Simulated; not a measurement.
Basis sets compared for GaH2(iPr) (C3H9Ga). Charge 0, multiplicity 1. Geometry PBE0-D4/def2-SVP. The program on 4 threads of Arm Neoverse V1 on a shared host; times are rough, and most runs start from earlier orbitals.

```csv
atom,x (Å),y (Å),z (Å)
Ga1,0.7399,-1.7259,0.0783
H2,1.0264,-2.7787,1.2173
H3,1.2314,-2.0311,-1.3932
C4,-0.1878,0.0013,0.4174
C5,-1.3427,0.2106,-0.5594
C6,0.8224,1.1468,0.3334
H7,-0.5914,-0.0328,1.4445
H8,-2.1183,-0.5679,-0.4715
H9,-0.9957,0.2120,-1.6066
H10,-1.8407,1.1819,-0.3852
H11,0.3324,2.1213,0.5130
H12,1.6329,1.0549,1.0756
H13,1.2912,1.2077,-0.6637
```

The 6-31G sets use Cartesian d functions.

Binding counts from free atoms (Ga doublet, H doublet, C triplet) in the same basis, without a counterpoise term.

```csv
level,functions,energy (Eh),HOMO (eV),LUMO (eV),binding per atom (eV),wall time
HF/STO-3G,42,-2018.3105,-6.84,4.87,–,0.25 s
HF/6-31G,74,-2041.6857,-9.81,1.23,2.66,0.5 s
PBE-D4/def2-SVP,119,-2043.7631,-5.96,-2.19,3.67,1.2 s
PBE-D4/def2-TZVP,195,-2044.1417,-6.01,-2.23,3.65,2.3 s
r2SCAN-D4/def2-TZVP,195,-2044.5168,-6.23,-1.94,3.62,4.5 s
PBE0-D4/def2-SVP,119,-2043.8342,-7.15,-1.38,3.65,2 s
PBE0-D4/def2-TZVP,195,-2044.2071,-7.16,-1.41,3.62,3.7 s
```

(1) Estimate the rows for PBE-D4/def2-TZVPD, r2SCAN-D4/def2-TZVPD, PBE0-D4/def2-TZVPD.

Results:

(1) 
| level | functions | energy (Eh) | HOMO (eV) | LUMO (eV) | binding per atom (eV) | wall time |
| --- | --- | --- | --- | --- | --- | --- |
| PBE-D4/def2-TZVPD | 246 | -2044.1427 | -6.02 | -2.25 | 3.65 | 3.5 s |
| r2SCAN-D4/def2-TZVPD | 246 | -2044.5176 | -6.22 | -1.94 | 3.62 | 7 s |
| PBE0-D4/def2-TZVPD | 246 | -2044.2080 | -7.16 | -1.44 | 3.62 | 6 s |
